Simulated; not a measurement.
Consider the ligand exchange at the Si–C bond: `O=C([SiH3])O[SiH3]` + `C=C[SiH2]O` → `C=C[SiH2]O[SiH3]` + `O=CO[SiH3]`.

Computed with an electronic-structure code on PBE0-D4/def2-TZVP structures; ΔE is electronic, products minus reactants. CBS: MP2 limit from def2 TZ/QZ plus the TZ coupled-cluster correction, frozen cores. DFT in def2-TZVPP. One conformer a species, not always the lowest.

`O=C([SiH3])O[SiH3]`:

```xyz
11

O    -0.225   -0.641    1.390
C    -0.261   -0.416    0.206
Si   -1.253   -1.517   -1.016
O     0.390    0.623   -0.335
Si    1.275    1.617    0.723
H    -0.709   -2.890   -0.892
H    -2.666   -1.483   -0.572
H    -1.125   -1.023   -2.407
H     2.350    0.844    1.382
H     1.848    2.632   -0.189
H     0.376    2.253    1.710
```

`C=C[SiH2]O`:

```xyz
10

C    -1.510   -0.208    0.607
C    -0.337    0.376    0.842
Si    1.156    0.103   -0.228
O     0.784   -0.791   -1.563
H    -1.646   -0.890   -0.227
H    -2.380   -0.039    1.236
H    -0.257    1.046    1.698
H     1.718    1.431   -0.611
H     2.196   -0.668    0.496
H     0.275   -0.361   -2.251
```

`C=C[SiH2]O[SiH3]`:

```xyz
13

C     0.328    0.552   -2.034
C     0.166    1.492   -1.108
Si    0.174    1.134    0.710
O     0.386   -0.469    0.957
Si   -0.347   -1.905    1.211
H     0.317    0.776   -3.097
H     0.482   -0.490   -1.767
H     0.019    2.521   -1.436
H    -1.112    1.571    1.322
H     1.284    1.860    1.380
H     0.371   -2.630    2.288
H    -1.765   -1.701    1.610
H    -0.304   -2.712   -0.036
```

`O=CO[SiH3]`:

Cartesian coordinates in Å:
```
O -1.840 0.232 -0.142
C -1.187 0.206 0.861
O 0.132 0.035 0.891
Si 0.936 -0.157 -0.593
H -1.599 0.319 1.874
H 2.347 -0.318 -0.182
H 0.447 -1.370 -1.284
H 0.764 1.053 -1.426
```

| level | ΔE (kcal/mol) |
| --- | --- |
| ωB97X-V | -28.5 |
| HF/def2-TZVPP | -35.0 |

Problem. What does CCSD(T)/CBS give? (Best estimate.)

Solution. Computed: -28.9 kcal/mol. The listed levels differ from it by 0.4, -6.1 kcal/mol.

Largest T1 diagnostic among the species: 0.016.

From PBE to PBE0 (25 % exact exchange), in def2-TZVPP and without D4, ΔE moves by −2.6 kcal/mol. In def2-TZVPP, CCSD(T) changes the Hartree–Fock value by +6.1 kcal/mol (the triples alone add +1.1 kcal/mol) and MP2 changes it by +5.3 kcal/mol.

CCSD(T)/CBS has its own doubt, a few kJ/mol and more with outer-core shells, so smaller differences from it don't rank the levels.

Wall-clock times of runs on species here (8 to 13 atoms): PBE0-D4/def2-TZVPP single point (4 runs), 2.3 to 5.5 s each; wB97X-V/def2-TZVPP single point (4 runs), 6.5 to 16 s each; PBE0-D4/def2-TZVP relaxation (4 runs), 23 s to 1.7 min each; CCSD(T)/def2-TZVPP single point (4 runs), 48 s to 4.2 min each; PBE0-D4/def2-TZVP vibrational analysis (3 runs), 78 s to 4 min each. They ran on 2 to 4 threads of Arm Neoverse V1 or Arm Neoverse V2 (where recorded). Some hosts were shared, and the program was a development build.
